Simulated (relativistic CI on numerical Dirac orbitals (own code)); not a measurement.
Electric-dipole transitions in Cm²⁵⁺

Computed by Dirac-Coulomb-Breit CI, orbitals from a KLI potential per configuration, model QED, unscaled Slater integrals (own radial code, finite nucleus).

Configurations in the expansion (outside the closed core [Kr] 4d10 4f14): 5s2 5p6 5d3, 5s2 5p6 5d2 5f, 5s2 5p5 5d4, 5s2 5p6 5d2 6s, 5s2 5p6 5d2 5g, 5s 5p6 5d4, 5s2 5p6 5d2 6p, 5s2 5p6 5d 5f 6s, 5s 5p6 5d3 5f, 5s2 5p6 5d 6s 6p, 5s2 5p6 5d 5f2, 5s2 5p6 5f3, 5s2 5p6 5f2 6s, 5s2 5p6 5f2 5g, 5s2 5p6 5f2 6p, 5s2 5p6 5d 6s2, 5s2 5p6 5f 6s2, 5s2 5p6 5g 6s2, 5s2 5p6 6s2 6p, 5s2 5p6 5d 5g2, 5s2 5p6 5f 5g2, 5s2 5p6 5g2 6s, 5s2 5p6 5g3, 5s2 5p6 5g2 6p, 5p6 5d5, 5p5 5d6, 5s2 5p6 5d 5f 6p, 5s2 5p6 5f 6s 6p, 5s2 5p6 5f 5g 6p, 5s2 5p6 5f 6p2. Double excitations out of closed p, d and f shells are left out; levels of such configurations are missing from the list, as are those of other unlisted configurations, and high levels can miss mixing partners. These lack a partner that the ground configuration has and come out too high: 5s 5p6 5d3 5f.

```csv
λ vac (nm),Lower,Upper,A (s⁻¹),E lower (cm⁻¹),E upper (cm⁻¹)
7.1590,5s2 5p6 5d3 4F_3/2 [1],5s2 5p5 5d4 2F°_5/2 [159],8.25e+11,0,1396843
7.1952,5s2 5p6 5d3 4F_5/2 [2],5s2 5p6 5d2 5f 4G°_7/2 [195],1.68e+12,98459,1488267
7.1953,5s2 5p6 5d3 4F_5/2 [2],5s2 5p6 5d2 5f 2D°_5/2 [194],5.08e+11,98459,1488251
7.2174,5s2 5p6 5d3 4F_3/2 [1],5s2 5p6 5d2 5f 4G°_5/2 [152],2.60e+12,0,1385536
7.2418,5s2 5p6 5d3 4P_3/2 [3],5s2 5p6 5d2 5f 4D°_3/2 [197],1.54e+12,109791,1490671
7.2615,5s2 5p6 5d3 4F_5/2 [2],5s2 5p6 5d2 5f 2D°_5/2 [192],1.07e+12,98459,1475584
7.2649,5s2 5p6 5d3 4F_5/2 [2],5s2 5p6 5d2 5f 4D°_7/2 [191],2.76e+11,98459,1474939
7.2780,5s2 5p6 5d3 4F_5/2 [2],5s2 5p6 5d2 5f 2F°_5/2 [189],3.50e+11,98459,1472454
7.2858,5s2 5p6 5d3 4P_1/2 [5],5s2 5p6 5d2 5f 4D°_1/2 [198],2.41e+12,120083,1492613
7.2961,5s2 5p6 5d3 4P_1/2 [5],5s2 5p6 5d2 5f 4D°_3/2 [197],6.47e+11,120083,1490671
7.3076,5s2 5p6 5d3 2G_7/2 [4],5s2 5p6 5d2 5f 4G°_7/2 [195],1.18e+12,119826,1488267
7.3218,5s2 5p6 5d3 4P_3/2 [3],5s2 5p6 5d2 5f 2D°_5/2 [192],7.07e+11,109791,1475584
7.3281,5s2 5p6 5d3 4F_3/2 [1],5s2 5p6 5d2 5f 4F°_3/2 [144],2.48e+12,0,1364605
7.4707,5s2 5p6 5d3 2G_7/2 [4],5s2 5p6 5d2 5f 4F°_9/2 [186],2.67e+11,119826,1458382
7.6263,5s2 5p6 5d3 2D_5/2 [7],5s2 5p6 5d2 5f 4D°_7/2 [191],4.85e+11,163685,1474939
7.6789,5s2 5p6 5d3 2H_9/2 [6],5s2 5p6 5d2 5f 2H°_9/2 [171],3.17e+11,121982,1424252
7.7013,5s2 5p6 5d3 4F_5/2 [2],5s2 5p6 5d2 5f 2G°_7/2 [160],2.83e+11,98459,1396934
7.8259,5s2 5p6 5d3 2G_7/2 [4],5s2 5p6 5d2 5f 2G°_9/2 [161],2.08e+11,119826,1397643
7.8302,5s2 5p6 5d3 2G_7/2 [4],5s2 5p6 5d2 5f 2G°_7/2 [160],2.21e+11,119826,1396934
7.8391,5s2 5p6 5d3 2H_9/2 [6],5s2 5p6 5d2 5f 2G°_9/2 [161],6.86e+11,121982,1397643
8.0460,5s2 5p6 5d3 4F_7/2 [8],5s2 5p6 5d2 5f 4F°_9/2 [186],2.59e+11,215534,1458382
8.1132,5s2 5p6 5d3 4F_9/2 [9],5s2 5p6 5d2 5f 4F°_9/2 [186],5.12e+11,225829,1458382
8.1457,5s2 5p6 5d3 4F_7/2 [8],5s2 5p6 5d2 5f 2G°_7/2 [182],3.85e+11,215534,1443169
8.2471,5s2 5p6 5d3 4F_9/2 [9],5s2 5p6 5d2 5f 2H°_11/2 [178],3.65e+11,225829,1438376
8.3617,5s2 5p6 5d3 4F_7/2 [8],5s2 5p6 5d2 5f 4D°_5/2 [166],3.97e+11,215534,1411462
8.3915,5s2 5p6 5d3 2H_11/2 [13],5s2 5p6 5d2 5f 2H°_11/2 [178],5.84e+11,246688,1438376
8.4780,5s2 5p6 5d3 4F_9/2 [9],5s2 5p6 5d2 5f 4D°_7/2 [164],3.74e+11,225829,1405354
8.4921,5s2 5p6 5d3 2H_11/2 [13],5s2 5p6 5d2 5f 2H°_9/2 [171],4.74e+11,246688,1424252
8.6080,5s2 5p6 5d3 2H_9/2 [6],5s2 5p6 5d2 5f 2F°_7/2 [108],2.49e+11,121982,1283685
8.8726,5s2 5p6 5d3 2H_9/2 [6],5s2 5p5 5d4 4D°_7/2 [94],2.21e+11,121982,1249052
```

Terms are leading LS components. Brackets give the number of a level in order of energy, since labels repeat. The list gives strong lines, with weight on those to low levels, without lines whose two gauges differ by over a factor of 2.5, among the lowest 200 of 2447 levels, so that lines to higher ones, which can be the strongest, are missing. Levels whose partners in the same complex of configurations lie outside the list can be far off, and so can their lines. Rates are taken at the computed energies, electric ones in the length gauge.

At this charge energies of transitions that change n are usually good to better than 1 %, and those within a shell (Δn = 0) to a few per cent. Terms inside the open d or f shell come out 10 to 20 % too wide with unscaled integrals.

LS names give the leading component of a level, which can be under half, so a name can repeat, a term be missing and a line seem to break the LS rules.

Time and hardware: the run behind this needed 5.6 s on one thread of AMD EPYC 7R43 (Zen 3). The host was shared with other jobs, which can slow a run.
